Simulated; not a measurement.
Values are calculated unless marked as measured or tabulated.
Species: the lawrencium ion Lr79+. Configuration: [Ar] 3d6. Code: a radial shooting solver on a logarithmic mesh with Libxc functionals. Model: Dirac Kohn-Sham, BLYP, spin-unpolarised, spherical densities, finite nucleus; open shells are shared between the two j in proportion to 2j + 1; Fermi nuclear charge, rms radius 5.95 fm (estimated from 0.836 A^(1/3) + 0.57 fm).

Normalised radial functions P(r) = r R(r) (large component), r in bohr:

r           3p1/2
0.001037   0.2074
0.00116    0.2276
0.001287   0.2481
0.001429   0.2707
0.001598   0.2977
0.001773   0.3253
0.001983   0.3583
0.0022     0.3923
0.002461   0.4329
0.002731   0.4746
0.003055   0.5245
0.003389   0.5758
0.003761   0.6323
0.004207   0.6994
0.004668   0.7679
0.005221   0.8487
0.005793   0.9304
0.006479   1.0255
0.00719    1.1203
0.008042   1.2285
0.008923   1.3335
0.009901   1.4414
0.01107    1.5581
0.01229    1.6636
0.01374    1.7694
0.01525    1.8549
0.01706    1.9258
0.01893    1.9640
0.02117    1.9654
0.02349    1.9201
0.02607    1.8202
0.02916    1.6416
0.03235    1.4020
0.03618    1.0593
0.04015    0.6625
0.04491    0.1573
0.04983   -0.3704
0.05574   -0.9774
0.06185   -1.5468
0.06862   -2.0862
0.07676   -2.5903
0.08517   -2.9476
0.09526   -3.1771
0.1057    -3.2258
0.1182    -3.0985
0.1312    -2.8304
0.1467    -2.4197
0.1628    -1.9733
0.1807    -1.5151
0.2021    -1.0595
0.2242    -0.7058
0.2508    -0.4174
0.2783    -0.2343
0.3113    -0.1130
0.3454    -0.0515
0.3863    -0.0195
0.4286    -0.0069

3p1/2: eigenvalue -13260.4 eV, 1 radial node at r = 0.0464 bohr, <r> = 0.111 bohr, 90 % of the charge inside 0.168 bohr.

Run time: the run behind this needed 0.08 s (wall time) on one thread (processor not recorded).
